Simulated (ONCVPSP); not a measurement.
**Building the ONCV potential for Rn (LDA (Perdew-Wang 92), scalar-relativistic).**

Input for ONCVPSP 4.0.1:

```
# ATOM AND REFERENCE CONFIGURATION
# atsym  z   nc   nv     iexc    psfile
  Rn 86.00   13    2  -001012      upf
#
#   n    l    f
    1    0    2.00
    2    0    2.00
    2    1    6.00
    3    0    2.00
    3    1    6.00
    3    2   10.00
    4    0    2.00
    4    1    6.00
    4    2   10.00
    4    3   14.00
    5    0    2.00
    5    1    6.00
    5    2   10.00
    6    0    2.00
    6    1    6.00
#
# PSEUDOPOTENTIAL AND OPTIMIZATION
# lmax
    2
#
#   l,   rc,      ep,       ncon, nbas, qcut
    0    1.75    0.00    3    6    3.10
    1    1.75    0.00    3    7    4.90
    2    1.90    0.03    4    8    4.60
#
# LOCAL POTENTIAL
# lloc, lpopt,  rc(5),   dvloc0
    1    5    1.75    0.00
#
# VANDERBILT-KLEINMAN-BYLANDER PROJECTORs
# l, nproj, debl
    0    2    1.80
    1    0    1.50
    2    1    0.70
#
# MODEL CORE CHARGE
# icmod, fcfact, rcfact
    1    0.25    0.00
#
# LOG DERIVATIVE ANALYSIS
# epsh1, epsh2, depsh
   -2.00    5.00    0.02
#
# OUTPUT GRID
# rlmax, drl
    6.00    0.01
#
# TEST CONFIGURATIONS
# ncnf
    4
# nvcnf
#   n    l    f
    2
    6    0    2.00
    6    1    5.00
#
    2
    6    0    2.00
    6    1    4.00
#
    2
    6    0    2.00
    6    1    3.00
#
    2
    6    0    2.00
    6    1    5.50
#
```

Command:

```bash
oncvpsp.x < Rn.dat > Rn.out
```

The program printed (shortened: citation, most of the input echo, consistency checks and plot data are left out):

```
[... start of the log left out ...]

    Energy error per electron        Cutoff
         Ha          eV             Ha
         0.01000     0.27211        5.92
         0.00100     0.02721       17.37
         0.00010     0.00272       43.10
         0.00001     0.00027       86.04

Calculating optimized projector #   1

 for l=   1

    Fraction of norm inside rc  0.198171
    Optimizing pswf for qcut=   4.90 a_B^-1,  ecut=  12.01 Ha
    Residual kinetic energy error=  1.24D-04 Ha

    Energy error per electron        Cutoff
         Ha          eV             Ha
         0.01000     0.27211        5.36
         0.00100     0.02721        8.33
         0.00010     0.00272       22.65
         0.00001     0.00027       77.91

   Wellstate for l =  2  n =  6
     eigenvalue =   0.0300
     asymptotic potential =   0.5300
     half-point radius = 53.8253

Calculating optimized projector #   1

 for l=   2

    Fraction of norm inside rc  0.001423
    Optimizing pswf for qcut=   4.59 a_B^-1,  ecut=  10.56 Ha

optimize: ERROR ps0norm > uunorm, code will stop
```

The run stopped because the continuity conditions at rc already need more norm inside rc than the all-electron wave has, so norm conservation cannot be met.

The run took about 1 s on one core of a shared server CPU.
